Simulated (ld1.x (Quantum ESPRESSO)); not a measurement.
Configuration tests for Md (Z = 101) (ultrasoft)

ld1.x (Quantum ESPRESSO) 7.5 input, shortened:

```
&input
   title='Md', zed=101., rel=2, dft='PZ', iswitch=3,
   config='[Rn] 5f13 6d0 7s1.5 7p0.5', rel_dist='average'
 /
 &inputp
   pseudotype=3, tm=.true., lloc=-1, rcloc=2.60,
   nlcc=.true., new_core_ps=.true., rcore=0.60,
   which_augfun='PSQ', rmatch_augfun=0.95
 /
8
6S  1  0   2.00   0.00  2.10  2.40  0.0
7S  2  0   1.50   0.00  2.10  2.40  0.0
6P  2  1   6.00   0.00  2.40  2.75  0.0
7P  3  1   0.50   0.00  2.40  2.75  0.0
6D  3  2   0.00   0.00  2.50  3.10  0.0
6D  3  2   0.00   2.00  2.50  3.10  0.0
5F  4  3  13.00   0.00  0.85  1.10  0.0
5F  4  3   0.00   0.30  0.85  1.10  0.0
 &test
   configts(1)='5f13 6s2 6p6 6d0 7s1.5 7p0.5'
 /
```

Open shells are filled in proportion to 2j + 1 (rel_dist='average').

Energies are relative to the spin-unpolarised reference configuration 5f13 6s2 6p6 6d0 7s1.5 7p0.5; without spin polarisation the order of configurations can differ from experiment. Not all tests gave a result: test run stopped at test 4 of 7 (negative norm?).

Its overlap operator is not positive definite in a basis up to 400 Ry (lowest eigenvalue s -5.56, p3/2 -0.60, d5/2 -5.78), so the file is unfit for use: the generalised eigenproblem breaks down once the basis is large enough, and its test numbers describe a broken file.

```json
{"valence configuration": "5f13 6s2 6p6 6d0 7s2 7p0", "charge": "0", "ΔE all-electron (eV)": "-1.720", "error AE − PS (meV)": "-2.2"}
{"valence configuration": "5f13 6s2 6p6 6d0 7s1 7p0", "charge": "+1", "ΔE all-electron (eV)": "5.393", "error AE − PS (meV)": "-15"}
{"valence configuration": "5f13 6s2 6p6 6d0 7s0 7p0", "charge": "+2", "ΔE all-electron (eV)": "18.470", "error AE − PS (meV)": "+3.0"}
```

Levels in the configuration 5f13 6s2 6p6 6d0 7s0 7p0:

| level | all-electron (eV) | pseudo (eV) |
| --- | --- | --- |
| 5f j=5/2 | -21.579 | -21.550 |
| 5f j=7/2 | -19.422 | -19.393 |
| 6s j=1/2 | -76.990 | -76.942 |
| 6p j=1/2 | -52.841 | -52.884 |
| 6p j=3/2 | -37.082 | -37.067 |

A Bessel basis up to 400 Ry misses an occupied level by 0.02 Ry, so cutoffs and ghosts were not judged.

Run time: the run behind this took 4.2 s of wall time on one thread (processor not recorded).
